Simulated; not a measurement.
Values are calculated unless marked as measured or tabulated.
Species: the nobelium ion No2+. Configuration: [Xe] 4f14 5d10 5f14 6s1 6p6 7p1 (not the ground configuration). Level of theory: Dirac Kohn-Sham, BLYP, spin-unpolarised, spherical densities, point nucleus; open shells are shared between the two j in proportion to 2j + 1 (a radial shooting solver on a logarithmic mesh with Libxc functionals).

Radial electron density D(r) = 4 pi r^2 rho(r):

r (bohr),D(r) (e/bohr)
0.002484,105.0
0.003421,132.7
0.004711,156.6
0.00654,169.2
0.009007,165.1
0.0124,150.9
0.01722,147.1
0.02371,170.9
0.03292,200.5
0.04533,190.0
0.06243,165.4
0.08666,190.9
0.1193,189.7
0.1643,135.9
0.2281,149.5
0.3142,120.6
0.4327,60.36
0.6006,55.04
0.8271,38.44
1.139,20.47
1.581,9.199
2.178,2.600
2.999,0.6277
4.163,0.3136
5.733,0.09611
7.895,0.008363
10.96,0.0001237

D(r) has 5 maxima, at r = 0.00708, 0.0359, 0.103, 0.247, 0.559 bohr, and minima at 0.0155, 0.0634, 0.178, 0.508 bohr, inside which lie 2.14, 10.77, 30.31, 63.86 electrons.

Time and hardware: the calculation behind this took 0.31 s of wall time on one thread (processor not recorded).
